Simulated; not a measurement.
## Molecular dynamics, step by step

C$_{2}$H$_{6}$LiS (charge +1), singlet, SPW92/STO-3G. Settings (timestep in fs, temperature in K; T counts 24 degrees of freedom):

```yaml
hamiltonian: {xc: lda}
md: {n_steps: 40, timestep: 1.0, temperature: 100, ensemble: nve, seed: 320, initial_velocities: maxwell_boltzmann}
```

Start:

| atom | x (Å) | y (Å) | z (Å) |
| --- | --- | --- | --- |
| Li1 | 0.0994 | 0.1521 | -2.8010 |
| C2 | 1.3868 | -0.0746 | 0.3370 |
| S3 | -0.0070 | -0.6853 | -0.6276 |
| C4 | -1.4076 | 0.0390 | 0.2439 |
| H5 | 1.4152 | 1.0140 | 0.3604 |
| H6 | 2.2978 | -0.4644 | -0.1171 |
| H7 | 1.3055 | -0.4708 | 1.3488 |
| H8 | -1.3484 | 1.1263 | 0.2695 |
| H9 | -2.3150 | -0.2758 | -0.2713 |
| H10 | -1.4268 | -0.3607 | 1.2575 |

```
step  time (fs)  potential energy less the start (meV)  kinetic energy (meV)  T (K)
   0       0.00                                    0.0                 103.4    100
   2       2.00                                   -6.1                 108.8    105
   4       4.00                                    8.8                  94.3     91
   6       6.00                                   24.4                  79.6     77
   8       8.00                                    3.5                  98.9     96
  10      10.00                                   10.7                  93.1     90
  12      12.00                                   -3.3                 106.0    103
  14      14.00                                    1.4                 101.5     98
  16      16.00                                   15.0                  89.1     86
  18      18.00                                   -9.6                 111.7    108
  20      20.00                                    8.0                  95.9     93
  22      22.00                                   -2.7                 105.3    102
  24      24.00                                    6.0                  97.1     94
  26      26.00                                   18.7                  85.6     83
  28      28.00                                  -14.1                 116.0    112
  30      30.00                                   -0.1                 104.3    101
  32      32.00                                  -17.5                 119.5    116
  34      34.00                                   12.5                  90.5     87
  36      36.00                                   54.5                  49.7     48
  38      38.00                                   54.6                  47.4     46
  40      40.00                                   86.7                  18.2     18
```

Step 20, positions (Å) and forces (eV/Å):

```csv
atom,x,y,z,Fx,Fy,Fz
Li1,0.125,0.159,-2.721,-0.034,-0.047,0.091
C2,1.416,-0.029,0.334,-1.250,-0.752,-0.319
S3,-0.013,-0.721,-0.661,0.141,0.445,0.780
C4,-1.434,0.061,0.280,1.135,-0.322,-1.051
H5,1.402,1.048,0.255,0.203,0.894,-0.011
H6,2.363,-0.452,-0.012,0.228,-0.186,-0.283
H7,1.236,-0.324,1.376,0.017,-0.120,0.266
H8,-1.211,1.120,0.427,-0.077,0.422,0.122
H9,-2.334,-0.078,-0.323,-0.374,0.010,-0.178
H10,-1.537,-0.454,1.232,0.011,-0.343,0.584
```

Step 30, positions (Å) and forces (eV/Å):

| atom | x | y | z | Fx | Fy | Fz |
| --- | --- | --- | --- | --- | --- | --- |
| Li1 | 0.132 | 0.146 | -2.639 | -0.007 | 0.128 | -0.459 |
| C2 | 1.375 | -0.027 | 0.306 | -0.200 | -0.448 | 0.276 |
| S3 | -0.016 | -0.717 | -0.659 | 0.192 | -0.249 | 0.324 |
| C4 | -1.389 | 0.049 | 0.262 | -0.121 | 0.385 | -0.448 |
| H5 | 1.418 | 1.046 | 0.208 | 0.004 | 1.037 | -0.061 |
| H6 | 2.329 | -0.446 | -0.019 | 0.239 | -0.381 | -0.242 |
| H7 | 1.205 | -0.277 | 1.363 | -0.001 | -0.158 | 0.177 |
| H8 | -1.184 | 1.097 | 0.492 | 0.237 | 0.354 | 0.076 |
| H9 | -2.294 | 0.011 | -0.346 | -0.360 | -0.163 | -0.281 |
| H10 | -1.563 | -0.495 | 1.185 | 0.017 | -0.505 | 0.639 |

Step 32, positions (Å) and forces (eV/Å):

| atom | x | y | z | Fx | Fy | Fz |
| --- | --- | --- | --- | --- | --- | --- |
| Li1 | 0.133 | 0.145 | -2.628 | 0.001 | 0.154 | -0.535 |
| C2 | 1.365 | -0.023 | 0.301 | 0.268 | -0.284 | 0.503 |
| S3 | -0.016 | -0.717 | -0.657 | 0.149 | -0.314 | 0.128 |
| C4 | -1.383 | 0.049 | 0.255 | -0.354 | 0.224 | -0.017 |
| H5 | 1.426 | 1.061 | 0.209 | -0.006 | 0.479 | -0.059 |
| H6 | 2.306 | -0.477 | -0.044 | 0.058 | -0.105 | -0.035 |
| H7 | 1.202 | -0.280 | 1.367 | 0.058 | -0.059 | -0.159 |
| H8 | -1.161 | 1.089 | 0.520 | 0.118 | 0.285 | -0.089 |
| H9 | -2.288 | 0.008 | -0.361 | -0.228 | -0.030 | -0.081 |
| H10 | -1.546 | -0.512 | 1.179 | -0.063 | -0.350 | 0.345 |

Last step (40):

Li1  (0.137, 0.149, -2.616)
C2  (1.346, -0.008, 0.293)
S3  (-0.014, -0.720, -0.649)
C4  (-1.375, 0.052, 0.247)
H5  (1.450, 1.058, 0.200)
H6  (2.215, -0.540, -0.096)
H7  (1.207, -0.299, 1.345)
H8  (-1.095, 1.061, 0.551)
H9  (-2.274, 0.027, -0.370)
H10  (-1.514, -0.576, 1.119)
(Å)

Hardware: 4 CPU threads of an Intel Xeon Platinum 8559C, shared host. Wall time about 10 s.
